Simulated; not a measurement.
These are SC-NEVPT2@CASSCF(2e,2o)/cc-pVTZ // B3LYP-D3(BJ)/def2-TZVP values and carry that method's errors.

Input:
```yaml
crystal:
  periodic: [false, false, false]
  atoms:
    - { symbol: S, position_ang: [1.41332, -0.206073, -0.000005] }
    - { symbol: S, position_ang: [-0.269264, 0.632315, 0.0] }
    - { symbol: H, position_ang: [-1.144056, -0.426242, 0.000005] }
basis:
  gaussian: { orbitals: cc-pVTZ }
correlation:
  method: sc_nevpt2
  active_space: { window: { electrons: 2, orbitals: 2 } }
total_charge: 1
```

Output:

```
WARN dft: RAYON_NUM_THREADS=2 ignored (pool sized by the plan → 2); use --threads N
Functional definition: HF
468 factors; integrals over basis functions are off by at most 9.6e-4 eV
mean field evaluation 1: about -21641.3688 eV, gradient 1.2e1 eV
mean field evaluation 2: about -21641.3800 eV, gradient 1.2e1 eV
mean field evaluation 4: about -21641.9840 eV, gradient 2.2e0 eV
mean field evaluation 8: about -21642.0131 eV, gradient 1.6e-3 eV
mean field -21642.01309681 eV, -795.3293118244 hartree, gradient 7.8e-6 eV, S^2 0.000000; 0 other end points of the search recorded, 0 dependent functions left out; unrestricted orbitals would lower it
reference -21642.01309681 eV, -795.3293118244 hartree; 16, 16 occupied and 66, 66 virtual orbitals, 468 factors
state -21642.81751402 eV, -795.3588736115 hartree
state -21642.81751402 eV, -795.3588736115 hartree; corrected -21651.11665475 eV, -795.6638614080 hartree
state -21642.40902505 eV, -795.3438619189 hartree
state -21642.40902505 eV, -795.3438619189 hartree; corrected -21650.61271615 eV, -795.6453420062 hartree
state -21642.81751402 eV, -795.3588736115 hartree; corrected -21651.11665475 eV, -795.6638614080 hartree
Total energy: -21651.11665475 eV, -795.6638614080 hartree
```
